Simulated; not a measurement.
Reaction (ligand exchange at the Si–C bond): `S=C[SiH2][SeH]` + H–F → `F[SiH2][SeH]` + `C=S`

Isolated molecules relaxed with PBE0-D4/def2-TZVP; ΔE leaves out vibrations. CCSD(T)/CBS adds triple-zeta CCSD(T) − MP2 to the extrapolated MP2 energy (def2 sets, frozen cores). This one scheme is used for every species. Functionals use def2-TZVPP. For Se outer-core shells are correlated without core-valence functions, which leaves a few kJ/mol of doubt a bond. Scalar relativity is left out up to krypton. One conformer a species, not always the lowest.

Question: Is it downhill or uphill in electronic energy at CCSD(T)/CBS, and by how much? (Best estimate.)

Answer: The calculation gave: Downhill: ΔE = -131.1 kJ/mol.

Question: What do these levels give: PBE-D4, r2SCAN-D4, ωB97M-V, PBE0, HF/def2-QZVPP, CCSD/CBS(def2)? (Best estimate.)

Answer: Computed: PBE-D4 -120.8, r2SCAN-D4 -136.0, ωB97M-V -137.9, PBE0 -130.6, HF/def2-QZVPP -162.8, CCSD/CBS(def2) -135.7 kJ/mol.

Largest T1 diagnostic among the species: 0.016.

The D4 term adds +10.8 kJ/mol with B3LYP and +6.1 kJ/mol with PBE0; it sums over pairs of atoms, weighted by their polarisabilities, and B3LYP, whose exchange is more repulsive, gets the larger term. In def2-TZVPP, CCSD(T) changes the Hartree–Fock value by +27.7 kJ/mol (the triples alone add +4.6 kJ/mol) and MP2 changes it by +31.6 kJ/mol. From PBE to PBE0 (25 % exact exchange), in def2-TZVPP and without D4, ΔE moves by −3.1 kJ/mol.

B3LYP here is the variant with VWN-RPA as its local correlation; programs differ in this.

Wall times of runs on species here (2 to 8 atoms): PBE-D4/def2-TZVPP single point (4 runs), 0.2 to 4.5 s each on 2 to 4 threads; r2SCAN-D4/def2-TZVPP single point (4 runs), 0.5 to 7.5 s each on 2 to 4 threads; PBE0-D4/def2-TZVP vibrational analysis (3 runs), 1.2 to 82 s each on 2 threads; CCSD(T)/def2-TZVPP single point (4 runs), 0.25 to 98 s each on 2 to 4 threads. The processor was Arm Neoverse V1 (where recorded). Some hosts were shared, so the times are rough. The program was a development build.
